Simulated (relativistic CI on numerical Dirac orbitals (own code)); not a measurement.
## One change at a time: Bk4+

Base calculation: Dirac-Coulomb-Breit CI, separate exchange-only KLI orbitals for each configuration, a model potential for QED, valence Slater integrals scaled by 0.85, P86 correlation energy added to each configuration.

Configurations in the expansion (outside the closed core [Xe] 4f14 5d10 6s2): 5f7 6p6, 5f6 6p6 6d, 5f6 6p6 7s, 5f9 6p4, 5f8 6p5, 5f6 6p6 8s, 5f6 6p6 9s. Levels of other configurations are missing.

Variants: (1) no correlation estimate; (2) one mean potential for all configurations; (3) only the first configuration. Shifts of the energy above 5f7 6p6 8S°_7/2, in cm⁻¹, for the lowest level and the first level of each name with at least 55 % of one term (blank where a level changes its place among those of its configuration and J or its character, or is not in the variant):

```
           Level     Base  Δ(1)    Δ(2)     Δ(3)
 5f7 6p6 8S°_7/2      0.0   0.0     0.0      0.0
 5f7 6p6 6P°_3/2  25356.0  +6.6  +734.7  +1189.3
5f7 6p6 6I°_17/2  27735.5  +3.0  +778.6   +517.8
5f7 6p6 6I°_11/2  28260.8  +3.7  +725.8   +638.2
5f7 6p6 6I°_13/2  29311.9  +3.5  +637.3   +612.7
5f7 6p6 6I°_15/2  29781.8  +2.8  +523.3   +494.9
 5f7 6p6 6D°_1/2  34725.6  +6.1  +394.7  +1103.1
5f7 6p6 4N°_23/2  45236.2  -0.3  +821.2    -77.1
5f7 6p6 4N°_21/2  46833.6  +0.5  +722.5    +62.3
5f7 6p6 4L°_19/2  50875.8  +2.0  +503.1   +368.3
```

At this charge configurations can still be misplaced by up to about 7 % of their energy. Levels and lines within the n = 5 or 6 shells can be off by up to 10 % or somewhat more, and those that change n by about 2 %, since core polarisation is missing.

Ionisation energy from the two ground configurations alone: base 54.76 eV; no correlation estimate 53.19 eV. The NIST ASD value (theoretical) is 56 eV. The gap of more than 2 % comes from missing correlation, or from a tabulated value that is itself an estimate.

LS names give the leading component of a level, which can be under half, so a name can repeat, a term be missing and a line seem to break the LS rules.

Cost: 4 timed runs behind this took 0.59 to 19 s of wall time each, on one thread (processor not recorded).
